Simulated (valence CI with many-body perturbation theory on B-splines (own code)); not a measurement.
Results of a calculation; reference values are marked as such.
Md88+: what each term of the Hamiltonian does

Method: configuration interaction combined with many-body perturbation theory (CI+MBPT): three valence electrons over a frozen Dirac-Fock core [Ne], radial functions for each j: 11 s, 11 p, 9 d, 7 f, 5 g, 2 h, 1 i, with the one-electron correlation potential Σ1 (screened to all orders), the two-electron term Σ2, the three-electron term Σ3, Breit, model QED; selected single and double excitations, second order for the rest (own B-spline code, finite nucleus).

No measured spectrum was set against this ion. As an estimate, large intervals hold to a few tenths of a per cent, small ones and those within an open d or f shell to about a per cent.

Each rung adds one term. CI alone is the Dirac-Coulomb CI over the frozen core; QED comes last and gives the full result, which names the levels. Energies are above (3s^2 3p1/2) J=1/2 on the same rung, in Ry.

Levels are named by their leading jj configuration (3d3/2^4 stands for four electrons in 3d with j = 3/2), which in mixed levels can hold well under half, so a name can repeat and another be missing. Letters in brackets count levels of one name in rising energy.

| Level | CI alone | + Σ1 | + Σ2 | + Σ3 | + Breit | Full |
| --- | --- | --- | --- | --- | --- | --- |
| (3s 3p1/2^2) J=1/2 | 21.01 | 20.98 | 20.97 | 20.97 | 22.03 | 21.01 |
| (3s^2 3p3/2) J=3/2 | 127.08 | 127.12 | 127.14 | 127.14 | 125.75 | 125.76 |
| (3s 3p1/2 3p3/2) J=3/2 [a] | 144.47 | 144.48 | 144.51 | 144.51 | 144.12 | 143.14 |
| (3s 3p1/2 3p3/2) J=5/2 | 146.74 | 146.75 | 146.77 | 146.77 | 146.22 | 145.23 |
| (3s 3p1/2 3p3/2) J=3/2 [b] | 148.34 | 148.34 | 148.35 | 148.35 | 147.55 | 146.82 |
| (3s 3p1/2 3p3/2) J=1/2 | 149.94 | 149.95 | 149.92 | 149.92 | 149.55 | 148.56 |
| (3s^2 3d3/2) J=3/2 | 153.84 | 153.85 | 153.80 | 153.80 | 152.70 | 152.15 |
| (3s 3p1/2 3d3/2) J=3/2 [a] | 167.60 | 167.58 | 167.60 | 167.60 | 167.24 | 165.91 |
| (3s 3p1/2 3d3/2) J=5/2 | 170.08 | 170.06 | 170.06 | 170.06 | 169.46 | 168.17 |
| (3p1/2^2 3p3/2) J=3/2 | 169.84 | 169.82 | 169.81 | 169.81 | 170.01 | 168.29 |
| (3s 3p1/2 3d3/2) J=1/2 | 173.12 | 173.10 | 173.07 | 173.06 | 172.67 | 171.38 |
| (3s 3p1/2 3d3/2) J=3/2 [b] | 174.69 | 174.67 | 174.62 | 174.61 | 174.47 | 172.96 |
| (3s^2 3d5/2) J=5/2 | 177.77 | 177.81 | 177.79 | 177.78 | 175.82 | 175.59 |
| (3p1/2^2 3d3/2) J=3/2 | 192.93 | 192.88 | 192.85 | 192.84 | 193.46 | 191.17 |
| (3s 3p1/2 3d5/2) J=5/2 [a] | 195.55 | 195.55 | 195.55 | 195.54 | 194.60 | 193.38 |
| (3s 3p1/2 3d5/2) J=7/2 | 197.54 | 197.54 | 197.52 | 197.52 | 196.36 | 195.14 |
| (3s 3p1/2 3d5/2) J=5/2 [b] | 198.55 | 198.56 | 198.54 | 198.53 | 197.50 | 196.27 |
| (3s 3p1/2 3d5/2) J=3/2 | 198.73 | 198.74 | 198.71 | 198.70 | 197.81 | 196.57 |
| (3p1/2^2 3d5/2) J=5/2 | 220.53 | 220.50 | 220.45 | 220.45 | 220.51 | 218.27 |
| (3s 3p3/2^2) J=5/2 | 272.85 | 272.89 | 272.93 | 272.93 | 271.07 | 270.09 |
| (3s 3p3/2^2) J=1/2 | 276.90 | 276.95 | 276.96 | 276.96 | 275.26 | 274.28 |
| (3s 3p3/2^2) J=3/2 | 277.79 | 277.84 | 277.82 | 277.82 | 276.04 | 275.06 |
| (3s 3p3/2 3d3/2) J=5/2 [a] | 294.72 | 294.74 | 294.76 | 294.76 | 293.27 | 291.72 |
| (3p1/2 3p3/2^2) J=3/2 | 295.80 | 295.82 | 295.82 | 295.82 | 294.58 | 292.92 |
| (3s 3p3/2 3d3/2) J=1/2 [a] | 296.99 | 297.00 | 297.02 | 297.01 | 295.35 | 294.05 |
| (3s 3p3/2 3d3/2) J=3/2 [a] | 297.30 | 297.32 | 297.31 | 297.31 | 295.81 | 294.28 |
| (3s 3p3/2 3d3/2) J=7/2 | 298.13 | 298.15 | 298.16 | 298.15 | 296.09 | 294.83 |
| (3p1/2 3p3/2^2) J=1/2 | 297.87 | 297.89 | 297.89 | 297.89 | 296.74 | 295.01 |
| (3s 3p3/2 3d3/2) J=5/2 [b] | 298.51 | 298.52 | 298.51 | 298.51 | 296.93 | 295.39 |
| (3s 3p3/2 3d3/2) J=3/2 [b] | 301.51 | 301.53 | 301.49 | 301.49 | 299.70 | 298.36 |
| (3s 3p3/2 3d3/2) J=5/2 [c] | 302.72 | 302.74 | 302.69 | 302.69 | 300.96 | 299.53 |

(1) How does the ionisation energy move along the ladder, and which term matters most?

Results:

(1) CI alone 14820, + Σ1 14822, + Σ2 14822, + Σ3 14822, + Breit 14789, + QED 14785 eV. The largest step is Breit, -33 eV. NIST lists 14800 ± 300 eV (theoretical).

Time and hardware: the calculation behind this needed 82 s of wall time on one thread of Arm Neoverse V2. The host was shared, so the time is rough.
